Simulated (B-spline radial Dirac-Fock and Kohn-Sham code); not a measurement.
## Electron momentum distribution of Es³⁸⁺: Compton profiles

System: Es³⁸⁺ in the configuration [Kr] 4d10 4f14 5s1.

These are calculated numbers from a radial finite-basis atomic code; the model is the impulse approximation on configuration-average Dirac-Fock orbitals. pz is in atomic units of momentum; subshell profiles are per electron, for a selection of subshells; open shells are spread over both j values by their weights.

```csv
pz,J total,J 3p1/2,J 3d3/2,J 3d5/2,J 5s1/2
0,2.510,0.0302,0.0220,0.0229,0.169
0.4,2.503,0.0302,0.0220,0.0229,0.164
0.5,2.500,0.0302,0.0220,0.0229,0.161
0.6,2.495,0.0302,0.0220,0.0229,0.158
0.8,2.484,0.0302,0.0220,0.0229,0.151
1,2.470,0.0302,0.0220,0.0229,0.141
1.2,2.454,0.0302,0.0220,0.0229,0.131
1.4,2.436,0.0302,0.0220,0.0229,0.120
1.6,2.417,0.0302,0.0220,0.0229,0.108
1.8,2.396,0.0302,0.0220,0.0229,0.0963
2,2.374,0.0302,0.0220,0.0229,0.0849
2.5,2.319,0.0302,0.0220,0.0229,0.0599
3,2.262,0.0301,0.0220,0.0229,0.0419
4,2.145,0.0299,0.0220,0.0229,0.0265
5,2.009,0.0296,0.0220,0.0229,0.0251
7,1.659,0.0281,0.0219,0.0227,0.0174
10,1.124,0.0238,0.0211,0.0217,0.00442
15,0.5898,0.0137,0.0174,0.0175,0.00292
20,0.3415,0.00595,0.0120,0.0117,0.000744
30,0.1407,0.00125,0.00413,0.00370,0.000352
40,0.06899,0.00108,0.00123,0.00101,0.000152
60,0.02312,0.000636,0.000124,8.79e-05,1.43e-05
100,0.005759,0.000112,3.66e-06,1.93e-06,9.18e-06
```

J(0) = 2.510. The 4f7/2 subshell gives the largest part, 13 %.

Mean momentum ⟨p⟩ by subshell (a.u.): 1s1/2 129, 2s1/2 45.8, 2p1/2 59.0, 2p3/2 45.1, 3s1/2 22.4, 3p1/2 26.6, 3p3/2 22.5, 3d3/2 27.0, 3d5/2 25.8, 4s1/2 12.2, 4p1/2 13.8, 4p3/2 12.1, 4d3/2 13.7, 4d5/2 13.3, 4f5/2 14.8, 4f7/2 14.6, 5s1/2 7.41.
